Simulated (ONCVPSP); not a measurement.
Ac: one change to an ONCV potential, before and after

- Element: Ac (Z = 89)
- Generator: ONCVPSP 4.0.1
- Type: optimised norm-conserving Vanderbilt (ONCV)
- Functional: PBEsol
- Relativity: scalar-relativistic
- Frozen core: [Xe] 4f14 5d10
- Valence charge: 11
- Reference configuration: 6s2 6p6 6d1 7s1 (charge +1)
- Partial waves: 6s+7s: rc 2.85 bohr, ncon 4, nbas 7, qcut 5.6 1/bohr, 2 projectors; 6p: rc 3.20 bohr, ncon 3, nbas 7, qcut 4.8 1/bohr, 2 projectors, debl 1.2 Ha; 6d: rc 4.00 bohr, ncon 4, nbas 8, qcut 4.1 1/bohr, 1 projector; f scattering state at 0.23 Ha: rc 3.70 bohr, ncon 3, nbas 6, qcut 2.6 1/bohr, 3 projectors, debl 0.6 Ha
- Local potential: polynomial inside 2.30 bohr (lpopt 5, dvloc0 1 Ha)
- Core correction: Teter function, fcfact 4, rcfact 1.05

In the p channel the program set the typed energies aside and used -0.952, 0.050 Ha. In the f channel the program set the typed energies aside and used -0.207, 0.393, 0.993 Ha.

All-electron outer shells of the reference configuration (PBEsol, scalar-relativistic, ld1.x):

```json
{"shell": "6s", "level (eV)": "-46.45", "outermost node (bohr)": "0.83", "outermost maximum (bohr)": "1.45"}
{"shell": "6p", "level (eV)": "-25.91", "outermost node (bohr)": "0.95", "outermost maximum (bohr)": "1.75"}
{"shell": "7s", "level (eV)": "-8.71", "outermost node (bohr)": "1.89", "outermost maximum (bohr)": "3.57"}
{"shell": "6d", "level (eV)": "-7.48", "outermost node (bohr)": "1.17", "outermost maximum (bohr)": "2.58"}
```

Change: s: rc 2.3.

Cutoffs: the cutoffs (Ha) at which the residual kinetic energy of the hardest occupied pseudo-wave falls to 1 and 0.1 mHa per electron; they do not see the model core or the augmentation charge, which bear on the density cutoff. Errors are all-electron minus pseudo energies relative to the spin-unpolarised reference configuration.

**Question.** How do hardness, ghosts and transferability respond?

**Answer.** The potential gets harder (8.7 Ha and 11 Ha → 11 Ha and 13 Ha); both files keep a bound ghost (f); the number of tests with a reliable result goes from 4 to 3; of the 3 tests that both files solve, the error grows in 1 and shrinks in 1 by more than 15 % and 0.3 meV (median size 1.3 → 1.6 meV). A smaller radius makes the pseudo-wave follow the all-electron one further in, where it bends more sharply, so more plane waves are needed.

```csv
quantity,base,changed
"cutoff, loose",8.7 Ha,11 Ha
"cutoff, tight",11 Ha,13 Ha
loose cutoff by channel,"s 8.7 Ha, p 3.9 Ha, d 4.1 Ha","s 11 Ha, p 3.9 Ha, d 4.1 Ha"
bound ghosts,f,f
GHOST(+) flags under 300 eV,f at 243.6 eV,"s at 232.0 eV, f at 243.6 eV"
tests with a reliable result,4 of 4,3 of 4
"error for 6s2 6p6 6d1 7s2, meV [ΔE -6.30 eV]",+1.3,+1.6
"error for 6s2 6p6 6d1 7s0, meV [ΔE 11.24 eV]",-3.2,-2.2
"error for 6s2 6p6 6d1.5 7s1.5, meV [ΔE -5.43 eV]",+0.3,+0.3
p: phases at 3.25 bohr within 0.05 rad from the reference energy up to (Ha; the scan ends near 5),2.4,2.4
d: phases at 4.06 bohr within 0.05 rad from the reference energy up to (Ha; the scan ends near 5),0.3,0.3
f: phases at 3.75 bohr within 0.05 rad from the reference energy up to (Ha; the scan ends near 5),-0.2,-0.2
"rms error of d²Exc/dni dnj with the model core, mHa",1.95,2.38
```

 A true bound ghost makes a file unfit for plane-wave use even where its test errors are small: the radial tests pick states by their node count and pass the ghost by.

Timing: of two timed runs behind this, the shorter took 5.7 s of wall time and the longer 6 s, on one thread (processor not recorded).
